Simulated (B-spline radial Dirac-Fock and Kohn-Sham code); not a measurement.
Ionisation of each subshell: U

System: atomic uranium in the configuration [Rn] 5f1 6d3 7s2 (not the ground configuration); nuclear rms radius 5.8571 fm (A = 238).

The computed values come from an atomic code on a B-spline grid: Dirac-Fock energy differences between relaxed states, corrected for Breit and QED terms. No correlation. Energies are counted from the vacuum level.

All terms are in eV, carry their sign (relaxation lowers the binding energy) and add up to the binding energy; ⟨r⟩ is the mean radius of the orbital in the initial state.

```
subshell  −ε (Koopmans)  relaxation    Breit  self-energy  vacuum polarisation  binding energy  ⟨r⟩ (bohr)
       K       116449.2     -105.48  -479.79      -341.22                85.14        115607.9       0.014
      L1        21945.9      -63.43   -59.42       -55.72                13.39         21780.7       0.057
      L2        21135.9      -69.29   -98.37        -4.82                 1.55         20965.0       0.046
      L3        17304.6      -63.19   -52.54        -5.07                -0.41         17183.4       0.056
      M1         5632.6      -36.13   -11.65       -13.06                 3.13               ?       0.147
      M2         5265.0      -37.74   -19.76        -1.44                 0.40          5206.5       0.138
      M3         4373.2      -34.39    -9.78        -1.32                -0.13          4327.5       0.157
      M4         3793.3      -38.12    -8.58         0.87                -0.15          3747.4       0.135
      M5         3613.8      -37.02    -5.61         0.41                -0.14          3571.4       0.141
      N1         1488.7      -17.15    -2.59        -3.45                 0.83          1466.4       0.320
      N2         1321.9      -17.31    -4.55        -0.29                 0.09          1299.9       0.318
      N3         1086.4      -15.57    -1.88        -0.27                -0.05          1068.7       0.353
      N4          819.6      -15.84    -1.35         0.28                -0.05           802.6       0.351
      N5          775.9      -15.33    -0.64         0.17                -0.05           760.1       0.361
      N6          424.1      -16.13     0.09         0.25                -0.04           408.3       0.351
      N7          412.9      -15.85     0.40         0.20                -0.04           397.6       0.357
      O1          353.1       -7.51    -0.51        -0.82                 0.20           344.4       0.671
      O2          285.7       -7.28    -0.91        -0.03                 0.01           277.5       0.698
      O3          230.0       -6.53    -0.28        -0.02                -0.02           223.1       0.772
      O4          127.3       -5.92    -0.10         0.09                -0.02           121.3       0.862
      O5          118.8       -5.71     0.03         0.07                -0.02           113.1       0.889
    O6,7          16.58       -3.57     0.13         0.05                -0.01           13.19       1.319
      P1          64.53       -2.72    -0.08        -0.16                 0.04           61.61       1.463
      P2          42.13       -2.45    -0.14         0.01                 0.00           39.54       1.614
      P3          31.52       -1.98    -0.03         0.01                -0.01           29.51       1.825
    P4,5           6.98       -0.88     0.01         0.02                 0.00            6.13       2.838
      Q1           6.26       -0.30    -0.01        -0.02                 0.00            5.94       4.008
```

Q: Which binding energy belongs in the row of M1?

A: 5574.8 eV, the sum of the terms in that row (to rounding).

For the deepest level, K (1s), the Breit terms make up -0.415 % of the binding energy, QED -0.222 % and orbital relaxation -0.091 %.

Spin-orbit splittings: 2p 3781.6 eV, 3p 878.9 eV, 3d 175.9 eV, 4p 231.2 eV, 4d 42.51 eV, 4f 10.67 eV, 5p 54.34 eV, 5d 8.22 eV.
